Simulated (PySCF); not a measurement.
A GIAO shielding run with PySCF (density fitting, non-relativistic, gas phase) on SMILES C[C@@H](F)[Si@@H](C=O)CF, C4H8F2OSi:

```
$ OMP_NUM_THREADS=1 python probes_run.py task.json out

{"job": {"kind": "nmr", "xc": "PBE0", "basis": "pcSseg-1"}, "charge": 0, "multiplicity": 1}
C      1.903113    -0.272073     0.096554
C      0.735697    -0.636955     1.002155
F      0.945099    -0.072292     2.260863
Si    -0.986479    -0.012291     0.390581
C     -0.896387     1.910701     0.314088
O     -0.949365     2.531788    -0.716915
C     -1.283304    -0.615723    -1.404128
F     -1.058107    -1.976172    -1.500688
H      1.936446     0.801036    -0.080634
H      1.796619    -0.787861    -0.853430
H      2.841307    -0.574741     0.557568
H      0.728312    -1.719013     1.178825
H     -2.027234    -0.432220     1.331034
H     -0.769828     2.453378     1.272280
H     -2.310964    -0.449154    -1.734457
H     -0.612524    -0.139463    -2.125107
```

Hardware: 1 thread of an Arm Neoverse N1, shared host. The job also computes population analyses, field gradients.

(1) How large is the calculation?

(2) How long does it take, and how much memory does it need?

## Answers

(1) 72 electrons, 183 basis functions and 972 auxiliary functions.

(2) 56 s of wall time, with 14 SCF cycles and 5 response iterations; peak memory 0.83 GiB. Times on a shared host scatter by some tens of per cent.
